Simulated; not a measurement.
Two structures of CH$_{5}$ClOSi, closed shell, reached by relaxing down either side of one saddle point (PBE0-D4/def2-TZVP). Energies are electronic, without zero-point energy. Basis: def2-TZVPP and def2-QZVPP; cores frozen in the correlated methods. Extrapolation: Hartree–Fock as exp(−7.88 √X), correlation as X^−2.97. First:

```csv
atom,x (Å),y (Å),z (Å)
Si1,-1.3409,-0.6920,-1.2480
Cl2,0.5646,-1.1903,-2.1068
H3,-0.4475,1.4904,-0.5036
O4,-0.5781,0.6722,-0.0104
C5,0.5616,0.4045,0.8306
H6,-1.2221,-1.6635,-0.0788
H7,1.4399,0.2008,0.2190
H8,0.3008,-0.4793,1.4069
H9,0.7216,1.2570,1.4912
```

Second:

```
9
angstrom
Si -0.9021 -0.3901 -0.8742
Cl 0.3033 -1.8646 -1.6520
H -0.7360 0.7841 -1.7639
O -0.4775 -0.0342 0.6542
C 0.7777 0.4927 1.0313
H -2.2881 -0.8901 -0.8256
H 1.0395 1.3720 0.4322
H 1.5651 -0.2583 0.9189
H 0.7182 0.7884 2.0791
```

Problem. Which bonds change from the first to the second?

Solution. SiHCl ([SiH][Cl]) + CH₄O ([CH3][OH]) → CH₅ClOSi ([CH3][O][SiH2][Cl]); bonds formed: Si1–H3; dative contacts that become bonds: Si1–O4; bonds broken: H3–O4.

Problem. Give the saddle point's structure and its height above each. (To be estimated.)

Solution. By the calculation: 28.07 kcal/mol above the first and 80.74 kcal/mol above the second (CCSD(T) at an estimated basis limit (MP2 extrapolated from triple and quadruple zeta, plus CCSD(T) − MP2 in triple zeta)).
Si1  (-1.119, -0.449, -1.174)
Cl2  (0.565, -1.467, -1.858)
H3  (-0.883, 1.117, -0.735)
O4  (-0.554, 0.481, 0.296)
C5  (0.740, 0.478, 0.900)
H6  (-1.935, -1.575, -0.611)
H7  (1.527, 0.550, 0.146)
H8  (0.861, -0.456, 1.452)
H9  (0.799, 1.322, 1.586)
(Å)

No T1 diagnostic of these runs exceeds 0.014. The restricted Hartree–Fock reference is unstable towards an unrestricted one at one or more of these structures.

Losses and insertions of silylenes and their heavier kin drive the gas-phase chemistry of silicon and germanium vapour deposition.

Labels in which every atom is bracketed show which atoms are joined, not bond orders.

For scale, one of the runs: CCSD(T)/def2-TZVPP, 216 basis functions (an equivalent command: `dft run in.yaml --threads 4`). The run took 52 s on 4 CPU threads (shared host), with 3.1 GiB of host memory at its peak.
